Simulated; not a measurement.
A nudged elastic band was laid between two geometries of CH3AlCl2 + H2 (9 atoms, charge 0, multiplicity 1).

Method: RHF/def2-SVP.

```yaml
movable_images: 5
climbing_image: yes
spring: 5.0 eV/Å²
optimiser: quadratic models (default)
start_path: straight line
force_threshold: 0.05 eV/Å
iteration_limit: 60
end_points: relaxed
```

Image 0:

```xyz
9
Properties=species:S:1:pos:R:3
Al 0.052 0.222 0.323
C 0.044 0.447 2.252
H -0.878 0.071 2.700
H 0.892 -0.059 2.720
H 0.122 1.509 2.506
Cl 1.846 0.064 -0.763
Cl -1.728 0.192 -0.799
H -0.723 -2.737 0.532
H -0.054 -2.852 0.844
```

Image 6:

```xyz
9
Properties=species:S:1:pos:R:3
Al -0.501 -0.362 -0.784
C 0.321 -0.459 2.702
H -0.639 0.027 2.526
H 0.590 -0.341 3.752
H 1.093 0.004 2.086
Cl 1.209 0.761 -1.239
Cl -2.297 0.663 -0.439
H -0.452 -1.915 -0.759
H 0.248 -1.522 2.470
```

Problem. Which bonds break or form, and what moves?

Solution. Bonds broken: Al1–C2, H8–H9. Bonds formed: Al1–H8, C2–H9. CH3AlCl2 + H2 becomes AlCl2H + CH4.

Problem. Give the energies along the band, and the barrier.

Solution. The run converged. The highest image is number 2 of 0 to 6, 43.7 kcal/mol above the first end and 55.0 kcal/mol above the last; the last end lies 11.4 kcal/mol below the first. Neighbouring images differ by up to 2.1 eV, so the band resolves the path poorly. Another band between the same ends (5 images) ends at a top of the same energy, where a vibrational analysis finds 1 clearly imaginary mode. The orbitals stay closed-shell, which can raise the energy where a bond breaks towards radicals; this wasn't checked here.

```tsv
image	path coordinate (Å)	energy (kcal/mol)	Al1–C2 (Å)	H8–H9 (Å)	Al1–H8 (Å)
0	0.00	0.0	1.94	0.75	3.07
1	1.18	2.0	1.94	0.75	2.35
2	2.35	43.7	2.11	1.06	1.73
3	3.26	-4.6	2.66	1.96	1.56
4	4.17	-10.5	3.30	2.68	1.55
5	5.07	-11.1	3.55	3.05	1.55
6	5.98	-11.4	3.58	3.33	1.55
```

Problem. What is the geometry of the highest image?

Solution. 
```xyz
9
Properties=species:S:1:pos:R:3:forces:R:3
Al -0.136 -0.359 0.107 0.01 0.00 -0.01
C 0.055 -0.103 2.189 0.00 -0.04 0.00
H -0.843 -0.167 2.806 0.00 0.02 0.00
H 0.918 -0.474 2.744 0.00 0.00 0.00
H 0.247 0.963 2.003 -0.01 0.01 0.00
Cl 1.659 0.029 -0.909 0.00 0.00 0.00
Cl -1.982 0.343 -0.605 -0.01 0.00 0.00
H -0.234 -2.015 0.581 -0.01 0.01 0.01
H -0.114 -1.362 1.401 0.02 0.00 0.00
```

The run took 2.1 min on 1 thread of Arm Neoverse V2, with other jobs on the host, peak memory 0.18 GiB.
